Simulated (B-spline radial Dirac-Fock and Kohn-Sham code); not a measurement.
**Elastic and transport cross sections of oganesson for electrons**

These are calculated numbers from a radial finite-basis atomic code; the model is relativistic (Dirac) partial waves in the static field of the Dirac-Fock atom with Furness-McCarthy exchange, without polarisation or absorption potentials. σ_tr1 and σ_tr2 weight the cross section with 1 − P₁ and 1 − P₂ of cos θ; "backward" is the share scattered beyond 90°.

| energy (eV) | σ (a₀²) | σ_tr1 (a₀²) | σ_tr2 (a₀²) | σ/σ_tr1 | backward (%) |
| --- | --- | --- | --- | --- | --- |
| 36300 | 2.34 | 0.0427 | 0.0765 | 54.7 | 0.44 |
| 38100 | ? | ? | ? | ? | ? |
| 47600 | 2.00 | 0.0290 | 0.0532 | 69.0 | 0.35 |
| 50000 | 1.95 | 0.0271 | 0.0498 | 72.0 | 0.34 |
| 52600 | 1.89 | 0.0252 | 0.0465 | 75.2 | 0.32 |
| 70800 | 1.60 | 0.0165 | 0.0311 | 97.3 | 0.25 |
| 73500 | 1.57 | 0.0156 | 0.0296 | 101 | 0.24 |
| 80200 | 1.49 | 0.0138 | 0.0263 | 109 | 0.22 |
| 100000 | 1.33 | 0.0101 | 0.0195 | 132 | 0.18 |
| 110000 | 1.26 | 0.00878 | 0.0171 | 144 | 0.16 |
| 132000 | 1.15 | 0.00678 | 0.0134 | 169 | 0.14 |
| 200000 | 0.938 | 0.00377 | 0.00766 | 249 | 0.089 |
| 300000 | 0.793 | 0.00213 | 0.00446 | 372 | 0.056 |

Q: Fill in the row for 38.1 keV.

A: σ = 2.27 a₀², σ_tr1 = 0.0399 a₀², σ_tr2 = 0.0717 a₀², σ/σ_tr1 = 57.0, backward 0.42 %. The ratio σ/σ_tr1 is roughly the number of elastic collisions that randomise the direction.
